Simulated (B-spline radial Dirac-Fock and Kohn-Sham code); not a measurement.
Lr⁷⁰⁺: scattering cross sections and density moments

System: Lr⁷⁰⁺, [Ar] 3d10 4s2 4p3.

Method: Dirac-Fock densities. Computed with an atomic code on a B-spline grid.

```
Sum of ⟨r⟩                          : 3.802 bohr
Sum of ⟨r²⟩                         : 0.6796 bohr²
Sum of ⟨1/r⟩                        : 803.13 per bohr
Langevin diamagnetic susceptibility : -0.538 × 10⁻⁶ cm³/mol
Lamb shielding (α²/3)Σ⟨1/r⟩         : 14260 ppm
```

Coherent scattering is the Thomson cross section weighted by f₀², without anomalous dispersion; incoherent scattering is Klein-Nishina weighted by S. The Lamb formula is the non-relativistic shielding expression. Electron correlation is left out. A dash stands where the photon energy is too low for the impulse approximation behind that column.

```csv
hν (keV),coherent (b),incoherent (b),incoherent per electron (b)
1,723.7,–,–
2,721.6,–,–
8.0478,681.0,–,–
10,659.5,–,–
30,392.6,4.486,0.136
50,229.9,6.851,0.208
500,5.892,8.712,0.264
1000,1.621,6.701,0.203
```

Incoherent scattering overtakes coherent scattering between 50 and 500 keV.
